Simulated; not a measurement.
Species: C2HF3, charge 0, singlet. C2HF3 (1,1,2-trifluoroethene, SMILES C(=C(F)F)F).
B3LYP-D3(BJ)/def2-TZVP minimum from the program:
```xyz
6

F      1.7095     0.7692     0.1822
C      0.9284    -0.3166     0.0722
C     -0.3821    -0.1948    -0.0416
F     -1.0399     0.9450    -0.0594
F     -1.1931    -1.2324    -0.1525
H      1.4347    -1.2680     0.0833
```

Total energies in hartree. UHF or UKS for unpaired electrons; spin-orbit terms are left out. Cores are frozen in correlated methods. No relativity. Where a partner has so few electrons that a lower coupled-cluster level is exact, that level stands in.

```tsv
species	HF/cc-pVTZ	CCSD(T)/cc-pVTZ	HF/cc-pVQZ	CCSD(T)/cc-pVQZ	CCSD(T)/cc-pVDZ	CCSDT(Q)/cc-pVDZ
1: C2HF3 (1,1,2-trifluoroethene, SMILES FC=C(F)F)	-374.72069	-375.82316	-374.75062	-375.94104	-375.44407	-375.44694
2: F (doublet)	-99.40552	-99.62036	-99.41377	-99.65026	-99.52757	-99.52776
3: C (triplet)	-37.69157	-37.78076	-37.69331	-37.78654	-37.76038	-37.76071
4: H (doublet)	-0.49981	-0.49981	-0.49995	-0.49995	-0.49928	-0.49928
```

Question: Work out the enthalpy of formation at 298 K (by atomisation, with harmonic B3LYP-D3(BJ) thermal terms and the atoms' measured values of the G2/97 table; no spin-orbit terms) in kcal/mol: take Hartree-Fock from cc-pVQZ, extrapolate the CCSD(T) correlation energy as X^-3 (X = 3, 4), and add CCSDT(Q) - CCSD(T) in cc-pVDZ. The further terms named in the bracket sum to +0.73959 hartree. 1 hartree = 627.51 kcal/mol.

Answer: 
Species 1: correlation (64·(-1.19042) - 27·(-1.10247))/37 = -1.25460; step -0.00287; E1 = -374.75062 + (-1.25460) + (-0.00287) = -376.00809
Species 2: correlation (64·(-0.23649) - 27·(-0.21484))/37 = -0.25229; step -0.00019; E2 = -99.41377 + (-0.25229) + (-0.00019) = -99.66625
Species 3: correlation (64·(-0.09323) - 27·(-0.08919))/37 = -0.09618; step -0.00033; E3 = -37.69331 + (-0.09618) + (-0.00033) = -37.78982
Species 4: correlation (64·(0.00000) - 27·(0.00000))/37 = 0.00000; step +0.00000; E4 = -0.49995 + (0.00000) + (+0.00000) = -0.49995
+1·E1 -3·E2 -2·E3 -1·E4 +0.73959 = -0.19016 hartree = -119.3 kcal/mol. Measured: -117.2 kcal/mol, -490.5 kJ/mol (CRC Handbook, as tabulated in the package chemicals); atomic spin-orbit terms, which the calculations lack, would raise the computed values. The composite differs from it by -2.1 kcal/mol; core, relativistic and spin-orbit terms are not in it.
